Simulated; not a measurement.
The same redistribution along the group B, Al, Ga, In.

Program: an electronic-structure code. Geometries: PBE0-D4/def2-TZVP. ΔE: electronic, gas phase. CCSD(T)/CBS is the MP2 limit (def2-TZVPP, def2-QZVPP) plus CCSD(T) − MP2 in def2-TZVPP, frozen cores. This one scheme is used for every species. Functionals use def2-TZVPP. def2 core potentials past Kr. For Ga, In outer-core shells are correlated without core-valence functions, which leaves a few kJ/mol of doubt a bond. Scalar relativity is left out up to krypton. Each species was taken in one conformer, which may not be the lowest.

```csv
reaction,CCSD(T)/CBS(def2) (eV)
`CNB(F)F` + `C=N[SiH2]Cl` → `FB(F)Cl` + `C=N[SiH2]NC`,1.01
`C[NH][Al]([F])[F]` + `C=N[SiH2]Cl` → `[F][Al]([F])[Cl]` + `C=N[SiH2]NC`,-0.13
`C[NH][Ga]([F])[F]` + `C=N[SiH2]Cl` → `[F][Ga]([F])[Cl]` + `C=N[SiH2]NC`,-0.06
`C[NH][In]([F])[F]` + `C=N[SiH2]Cl` → `[F][In]([F])[Cl]` + `C=N[SiH2]NC`,?
```

Q: Fill in the missing values. (An estimate is asked.)

A: The calculation gave: `C[NH][In]([F])[F]` + `C=N[SiH2]Cl` → `[F][In]([F])[Cl]` + `C=N[SiH2]NC`: -0.40 eV.

Largest T1 diagnostic: 0.016, for `[F][In]([F])[Cl]`.

Wall times of runs on species here (4 to 13 atoms): PBE0-D4/def2-TZVPP single point (10 runs), 1.1 to 5 s each; PBE0-D4/def2-TZVP vibrational analysis (9 runs), 12 s to 3.8 min each. They ran on 2 to 4 threads of various AMD EPYC and Arm Neoverse processors (where recorded). Some hosts were shared, so the times are rough. The program was a development build.
